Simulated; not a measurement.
Values are calculated unless marked as measured or tabulated.
Xe V, configuration [Kr] 4d10 5s2 5p2 (the NIST ground configuration). Code: a radial shooting solver on a logarithmic mesh with Libxc functionals. Model: Dirac Kohn-Sham, LDA (Slater exchange, Perdew-Wang correlation), spin-unpolarised, spherical densities, point nucleus; open shells fill j = l - 1/2 first.

X-ray form factor f0, the Fourier transform of the density (f0(0) = 50):

| sin(theta)/lambda (1/angstrom) | f0 (electrons) |
|---|---|
| 0.05 | 49.449 |
| 0.1 | 47.902 |
| 0.15 | 45.637 |
| 0.2 | 42.985 |
| 0.25 | 40.232 |
| 0.3 | 37.561 |
| 0.4 | 32.764 |
| 0.5 | 28.739 |
| 0.6 | 25.417 |
| 0.8 | 20.626 |
| 1 | 17.599 |
| 1.25 | 14.871 |
| 1.5 | 12.472 |
| 2 | 8.560 |

Timing: the calculation behind this took 0.27 s of wall time on one thread (processor not recorded).
